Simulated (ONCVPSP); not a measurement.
# Pseudopotential generation for W: ONCV, PBE, fully relativistic.

ONCVPSP 4.0.1 was run on this input:

```
# ATOM AND REFERENCE CONFIGURATION
# atsym  z   nc   nv     iexc    psfile
  W 74.00   12    2        4      upf
#
#   n    l    f
    1    0    2.00
    2    0    2.00
    2    1    6.00
    3    0    2.00
    3    1    6.00
    3    2   10.00
    4    0    2.00
    4    1    6.00
    4    2   10.00
    4    3   14.00
    5    0    2.00
    5    1    6.00
    5    2    4.00
    6    0    2.00
#
# PSEUDOPOTENTIAL AND OPTIMIZATION
# lmax
    2
#
#   l,   rc,      ep,       ncon, nbas, qcut
    0    2.00    0.00    5    9    2.50
    1    2.00    0.36    4    7    3.40
    2    2.00    0.00    5    9    6.70
#
# LOCAL POTENTIAL
# lloc, lpopt,  rc(5),   dvloc0
    4    5    1.60    0.00
#
# VANDERBILT-KLEINMAN-BYLANDER PROJECTORs
# l, nproj, debl
    0    2    1.50
    1    2    1.80
    2    2    2.40
#
# MODEL CORE CHARGE
# icmod, fcfact, rcfact
    0    0.00    0.00
#
# LOG DERIVATIVE ANALYSIS
# epsh1, epsh2, depsh
   -2.00    5.00    0.02
#
# OUTPUT GRID
# rlmax, drl
    6.00    0.01
#
# TEST CONFIGURATIONS
# ncnf
    4
# nvcnf
#   n    l    f
    2
    5    2    4.00
    6    0    1.00
#
    2
    5    2    4.00
    6    0    0.00
#
    2
    5    2    3.00
    6    0    0.00
#
    3
    5    2    4.00
    6    0    0.00
    6    1    1.00
#
```

Command:

```bash
oncvpspr.x < W.dat > W.out
```

Resulting log (shortened: citation, most of the input echo, consistency checks and plot data are left out):

```
ONCVPSP  (Optimized Norm-Conservinng Vanderbilt PSeudopotential)
relativistic version 4.0.1

#   n    l    f        energy (Ha)
    1    0    2.00    -2.5504006D+03
    2    0    2.00    -4.3988248D+02
    2    1    6.00    -3.7088232D+02    -4.2060006D+02
    3    0    2.00    -1.0130038D+02
    3    1    6.00    -8.1972750D+01    -9.2723734D+01
    3    2   10.00    -6.5216124D+01    -6.7553724D+01
    4    0    2.00    -2.0897334D+01
    4    1    6.00    -1.4850661D+01    -1.7341911D+01
    4    2   10.00    -8.5582451D+00    -9.0171897D+00
    4    3   14.00    -1.1805206D+00    -1.2627406D+00
    5    0    2.00    -2.8991485D+00
    5    1    6.00    -1.4867542D+00    -1.8475988D+00
    5    2    4.00    -1.5439274D-01    -1.8115084D-01
    6    0    2.00    -2.1012278D-01

Reference configufation results
  iterations    29
  all-electron total energy (Ha)   -1.61658737D+04

Begin loop to  construct optimized pseudo wave functions
and semi-local pseudopoentials for all angular momenta

   Wellstate for l =  0  n =  7 kap= -1
     eigenvalue =   1.2899
     asymptotic potential =   1.7899
     half-point radius =  3.5535

Calculating optimized projector #   1

 for l=   0

    Fraction of norm inside rc  0.120679
    Optimizing pswf for qcut=   2.49 a_B^-1,  ecut=   3.11 Ha

optimize: ERROR ps0norm > uunorm, code will stop
```

The run stopped because the continuity conditions at rc already need more norm inside rc than the all-electron wave has, so norm conservation cannot be met.

The run took about 0.64 s on one core of a shared server CPU.
